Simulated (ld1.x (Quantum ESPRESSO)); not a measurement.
# LDA (PZ) TM dataset for americium, scalar-relativistic all-electron reference.

americium (Am), norm-conserving Troullier–Martins (Kleinman–Bylander form), made with ld1.x (Quantum ESPRESSO) 7.5 (LDA (PZ), scalar-relativistic). Core [Xe] 4f14 5d10 5f6, reference 6s2 6p6 6d1 7s1 7p0 (charge +1). Waves: 6s (bound): rc 1.40 bohr; 6p (bound): rc 2.35 bohr; 6d (bound): rc 4.10 bohr. Local part: all-electron potential smoothed inside 1.90 bohr (lloc = -1). Core correction: none.

Occupied shells without a wave of their own: 7s. They enter only through the test configuration that unscreens the potential.

All-electron outer shells of the reference configuration (LDA (PZ), scalar-relativistic, ld1.x):

| shell | level (eV) | outermost node (bohr) | outermost maximum (bohr) |
| --- | --- | --- | --- |
| 6s | -60.69 | 0.73 | 1.26 |
| 6p | -31.90 | 0.83 | 1.50 |
| 5f | -12.53 | 0.41 | 0.95 |
| 7s | -10.04 | 1.63 | 3.15 |
| 6d | -8.13 | 1.00 | 2.24 |
| 7p | -5.60 | 2.06 | 4.25 |

Calculated quality:

```
Cutoffs needed           : 60 Ry and 110 Ry (the cutoffs (Ry, on a coarse ladder) from which the occupation-weighted sum of valence levels, in a spherical-Bessel basis at the reference potential, stays within 10 and 1 mRy of its value at 400 Ry)
Ghost test               : no extra level below or beside the all-electron valence levels (s, p, d, f tested) (spherical-Bessel basis up to 400 Ry, 20 bohr box)
Largest excitation error : -189 meV (all-electron minus pseudo) for 6s2 6p5 6d1 7s2 7p0, out of 7 test configurations
```

Generation and tests took about 3.3 s on one core of a shared server CPU.
